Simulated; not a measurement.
Results of a calculation; reference values are marked as such.
Initial-state core-level shifts of the einsteinium ion Es3+ when its valence configuration changes from [Rn] 5f10. Level of theory: scalar-relativistic Kohn-Sham, r2SCAN, spin-unpolarised, spherical densities, finite nucleus; meta-GGA in the generalised Kohn-Sham scheme; Fermi nuclear charge, rms radius 5.85 fm (estimated from 0.836 A^(1/3) + 0.57 fm) (a radial shooting solver on a logarithmic mesh with Libxc functionals). Shifts are changes of the shell-averaged eigenvalues in eV (positive: less bound); the change of the density at the nucleus, which sets a Mossbauer isomer shift, is in e/bohr^3, on a base of 1.255e+07.

valence               2s       4d       5s       6s  density at nucleus
5f8 7p2          -20.531  -21.048  -20.642  -15.333                +447
5f8 6d1 7p1      -16.668  -17.252  -16.879  -11.661                +398
5f9 6d1           -6.248   -6.561   -6.418   -3.967                +174
5f8 6d2          -12.762  -13.400  -13.052   -7.885                +360
5f6 6d1 7s2 7p1  -35.780  -36.883  -35.750  -23.988               +2260
5f9 7s1           -8.476   -8.740   -8.579   -6.127                +740
5f9 7p1          -10.042  -10.301  -10.144   -7.696                +208
5f9.5 6d0.5       -3.089   -3.244   -3.180   -1.988                 +85
5f6 7s2 7p2      -39.906  -40.914  -39.710  -27.685               +2359

Run times: 10 timed runs behind this took 0.2 to 0.23 s of wall time each (median 0.22 s), on one thread (processor not recorded).
